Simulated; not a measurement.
Results of a calculation; reference values are marked as such.
Neutral livermorium, configuration [Rn] 5f14 6d10 7p4 6f2 (a chosen configuration; the ground configuration is not known). Code: a radial shooting solver on a logarithmic mesh with Libxc functionals. Model: scalar-relativistic Kohn-Sham, BLYP, spin-unpolarised, spherical densities, finite nucleus; Fermi nuclear charge, rms radius 6.12 fm (estimated from 0.836 A^(1/3) + 0.57 fm).

Radial electron density D(r) = 4 pi r^2 rho(r):

r (bohr)  D(r) (e/bohr)
0.00218           150.6
0.003125          176.8
0.00448           188.7
0.006421          180.2
0.009203          159.7
0.01309           157.4
0.01876           198.3
0.02688           244.6
0.03853           223.2
0.05523           195.7
0.07917           242.8
0.1135            205.8
0.1626            176.0
0.2331            178.4
0.3315            88.62
0.4751            84.56
0.681             51.88
0.9761            28.20
1.399             13.53
2.005             4.960
2.874             2.023
4.12             0.5299
5.905            0.1802
8.396            0.1589
12.03            0.1104
17.25           0.03858
24.72          0.005323
35.44         0.0002195

D(r) has 5 maxima, at r = 0.00463, 0.0291, 0.0858, 0.202, 0.460 bohr, and minima at 0.0113, 0.0522, 0.147, 0.377 bohr, inside which lie 1.76, 10.45, 30.32, 62.67 electrons.

Cost: the run behind this needed 0.24 s of wall time on one thread (processor not recorded).
